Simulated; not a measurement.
All-electron atom: the fermium ion Fm+ in [Rn] 5f12 7s1. Method: Dirac Kohn-Sham, PBEsol, spin-unpolarised, spherical densities, finite nucleus; open shells fill j = l - 1/2 first; Fermi nuclear charge, rms radius 5.89 fm (estimated from 0.836 A^(1/3) + 0.57 fm); computed with a radial shooting solver on a logarithmic mesh with Libxc functionals.

Normalised radial functions P(r) = r R(r) (large component), r in bohr:

```
   r/bohr * 6s1/2, o 6p1/2, + 6p3/2 (the largest magnitude, 1.07, reaches the edge; | marks zero, & curves that meet)
0.0005871                             & *
 0.000689                             & *
0.0008085                             & *
0.0009413                             & *
 0.001105                             & *
 0.001296                             +o *
 0.001521                             +o *
 0.001785                             +o *
 0.002095                             +o *
 0.002458                             +o *
 0.002885                             +o  *
 0.003358                             +o  *
 0.003941                             + o *
 0.004625                             |+o *
 0.005428                             |+o *
 0.006369                             |+o*
 0.007474                             |+ &
 0.008771                             | &o
  0.01029                             | & o
  0.01198                             |*+ o
  0.01406                            *|  +o
   0.0165                           * |  + o
  0.01937                          *  |   +o
  0.02273                         *   |   +o
  0.02667                        *    |   &
   0.0313                        *    |   &
  0.03673                        *    | o +
  0.04275                         *   |o +
  0.05017                           *o|+
  0.05888                         o  +|*
   0.0691                       o  +  |   *
  0.08108                      o +    |      *
  0.09515                       &     |       *
   0.1117                        +o   |     *
    0.131                         +  o|  *
   0.1525                           *+|  o
    0.179                     *       |  +   o
   0.2101                   *         |      + o
   0.2465                    *        |       &
   0.2893                         *   |  o  +
   0.3395                         o   | +  *
   0.3984                   o    +    |           *
   0.4675               o   +         |              *
   0.5443                 &           |           *
   0.6387                    +   o    |  *
   0.7496                    *     +  |     o
   0.8796         *                   |     +        o
    1.032   *                         |             +        o
    1.211  *                          |                   +    o
    1.422      *                      |                      +o
    1.668            *                |                   o +
    1.942                 *           |              o   +
    2.279                       *     |         o   +
    2.674                          *  |    o    +
    3.138                            *|  o  +
    3.683                             *o +
    4.322                             &+
    5.072                             &+
    5.952                             &
    6.929                             &
    8.131                             &
    9.542                             &
     11.2                             &
```

6s1/2: eigenvalue -66.299 eV, 5 radial nodes at r = 0.0131, 0.0553, 0.143, 0.312, 0.664 bohr, <r> = 1.26 bohr, 90 % of the charge inside 1.79 bohr. 6p1/2: eigenvalue -43.216 eV, 4 radial nodes at r = 0.0451, 0.135, 0.311, 0.689 bohr, <r> = 1.40 bohr, 90 % of the charge inside 2.03 bohr. 6p3/2: eigenvalue -28.572 eV, 4 radial nodes at r = 0.0561, 0.157, 0.355, 0.789 bohr, <r> = 1.69 bohr, 90 % of the charge inside 2.47 bohr.

The run behind this took 0.26 s of wall time on one thread (processor not recorded).
